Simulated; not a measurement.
Species: Mn+. Configuration: [Ar] 3d5 4s1.

Calculated with a radial shooting solver on a logarithmic mesh with Libxc functionals: scalar-relativistic Kohn-Sham, PBE, spin-unpolarised, spherical densities, point nucleus.

Energy parts (eV):
part                      energy
total                 -31510.418
kinetic                31858.666
electron-nucleus      -75028.250
Hartree                13067.152
exchange-correlation   -1407.985

Orbitals (lengths in bohr, moments of r in powers of bohr; r(max) is where P^2 peaks):
orbital  occ.  eigenvalue (eV)       <r^4>   r(max)
1s          2        -6437.846  0.00006401  0.03987
2s          2        -752.0601     0.01488   0.2325
2p          6        -638.3160     0.01150   0.1883
3s          2         -94.1034       1.141   0.7362
3p          6         -62.8302       1.642   0.7523
3d          5         -14.9080       9.308   0.7624
4s          1         -11.8780       130.4    2.378

The highest occupied level is 4s at -11.878 eV. The density falls to 0.001 e/bohr^3 at r = 3.95 bohr. Summed over all electrons, <r^2> = 26.43 bohr^2, which gives a Langevin (diamagnetic) susceptibility term of -20.9 x 10^-6 cm^3/mol.

Time and hardware: the run behind this took 0.11 s (wall time) on one thread (processor not recorded).
